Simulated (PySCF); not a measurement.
Can point charges reproduce the dipole moment of `C[O+]=[C-](C)->[W](<-[C-]#[O+])(<-[C-]#[O+])(<-[C-]#[O+])(<-[C-]#[O+])<-[C-]#[O+]` (W(C(OMe)Me)(CO)5)?

Coordinates (PBE0-D3(BJ)/def2-SVP, Å) and charges (e) from the PBE0/pcSseg-1 (def2-TZVP on W) density (PySCF):

| atom | x | y | z | Mulliken | ESP-fitted |
| --- | --- | --- | --- | --- | --- |
| W1 | 0.178 | -0.130 | -1.054 | -0.4030 | -1.9911 |
| C2 | 0.143 | -0.178 | 1.132 | +0.0485 | +0.6752 |
| C3 | 1.142 | -0.971 | 1.919 | -0.2478 | -0.5827 |
| O4 | -0.637 | 0.425 | 1.987 | -0.3970 | -0.2703 |
| C5 | -1.687 | 1.284 | 1.577 | -0.0431 | -0.1270 |
| H6 | 2.096 | -0.416 | 1.911 | +0.1628 | +0.1797 |
| H7 | 0.829 | -1.109 | 2.964 | +0.1345 | +0.1474 |
| H8 | 1.344 | -1.940 | 1.443 | +0.1565 | +0.1799 |
| H9 | -2.062 | 1.763 | 2.489 | +0.1449 | +0.1307 |
| H10 | -2.489 | 0.700 | 1.106 | +0.1521 | +0.1175 |
| H11 | -1.318 | 2.042 | 0.873 | +0.1451 | +0.1055 |
| C12 | 0.341 | -0.198 | -3.104 | +0.2685 | +0.5712 |
| O13 | 0.440 | -0.245 | -4.245 | -0.2335 | -0.2925 |
| C14 | 2.236 | -0.214 | -0.943 | +0.2650 | +0.5750 |
| O15 | 3.380 | -0.264 | -0.898 | -0.2284 | -0.2849 |
| C16 | -1.864 | -0.035 | -1.296 | +0.2458 | +0.5707 |
| O17 | -2.994 | 0.026 | -1.487 | -0.2371 | -0.2952 |
| C18 | 0.259 | 1.929 | -1.129 | +0.2573 | +0.5761 |
| O19 | 0.299 | 3.074 | -1.190 | -0.2333 | -0.2878 |
| C20 | 0.101 | -2.192 | -1.010 | +0.2687 | +0.5903 |
| O21 | 0.074 | -3.336 | -0.975 | -0.2266 | -0.2878 |

Q: Form Σ q r in debye for every column and set it beside the full dipole.

A: The full density gives (-0.89, 0.67, 4.07) D, 4.22 D in size; dipole vectors point from the negative to the positive end.

```json
{"scheme": "Mulliken", "μx": "-0.77", "μy": "0.66", "μz": "3.95", "size (D)": "4.07", "share of the full size (%)": "97", "angle to the full dipole (°)": "1"}
{"scheme": "ESP-fitted", "μx": "-0.90", "μy": "0.69", "μz": "4.09", "size (D)": "4.25", "share of the full size (%)": "101", "angle to the full dipole (°)": "0"}
```

Q: Which set comes closest?

A: Length of the difference vector: ESP-fitted 0.04 D, Mulliken 0.17 D. Closest: ESP-fitted. The schemes that divide the density aren't constrained to reproduce the dipole.

Q: With the origin at the mean of the coordinates, (-0.009, 0.001, 0.003) Å, which are the largest single terms, by size, of the Mulliken dipole along the direction of the full one?

A: O13 +4.75, O4 -4.03, C12 -4.00, H9 +2.16, W1 +2.09 D; all 21 atoms together +4.07 D. The single terms depend on the origin, their sum doesn't.

Q: Give the size of the full dipole in other units.

A: 4.22 D = 1.659 au = 0.878 e·Å = 14.06 × 10⁻³⁰ C·m.

Geometry: PBE0-D3(BJ)/def2-SVP; no solvent, vibrations or thermal averaging. Atoms past krypton carry effective core potentials; spin–orbit coupling is left out.

The PBE0/pcSseg-1 W:def2-TZVP NMR shielding run behind this (21 atoms in its input) took 78 s of wall time on 2 threads of AMD EPYC 9R45, with a peak memory of 3 GiB. The host was shared with other jobs, which can slow a run.
